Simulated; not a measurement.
Reactions of CH7BSi2, SMILES `[SiH3]C1B[SiH2]1`.

Computed with an electronic-structure code on PBE0-D4/def2-TZVP structures; ΔE is electronic, products minus reactants. CCSD(T)/CBS is the MP2 limit (def2-TZVPP, def2-QZVPP) plus CCSD(T) − MP2 in def2-TZVPP, frozen cores. This one scheme is used for every species. For Ge outer-core shells are correlated without core-valence functions, which leaves a few kJ/mol of doubt a bond. Scalar relativity is left out up to krypton. Each species was taken in one conformer, which may not be the lowest.

Q: Order these by ΔE at CCSD(T)/CBS, lowest first. (Best estimate.)
A. `[SiH3]C1B[SiH2]1` + `[SH][AlH][SH]` → `[SiH3][S][AlH][SH]` + `B1C[SiH2]1`
B. `[SiH3]C1B[SiH2]1` + `N[CH2][GeH3]` → `[SiH3]N[CH2][GeH3]` + `B1C[SiH2]1`
C. `[SiH3]C1B[SiH2]1` + `C#CC=C` → `C#CC(=C)[SiH3]` + `B1C[SiH2]1`
D. `[SiH3]C1B[SiH2]1` + `O[Si](Cl)(Cl)Cl` → `[SiH3]O[Si](Cl)(Cl)Cl` + `B1C[SiH2]1`

A: D (-77.3 kJ/mol), A (-33.5 kJ/mol), B (-16.4 kJ/mol), C (+27.3 kJ/mol).

Largest T1 diagnostic: 0.014, for `[SiH3]C1B[SiH2]1`.

Wall-clock times of runs on species here: PBE0-D4/def2-TZVP vibrational analysis (8 runs), 33 s to 4 min each. They ran on 2 to 4 threads of various Arm Neoverse and Intel Xeon processors (where recorded). Some shared hosts; development build.
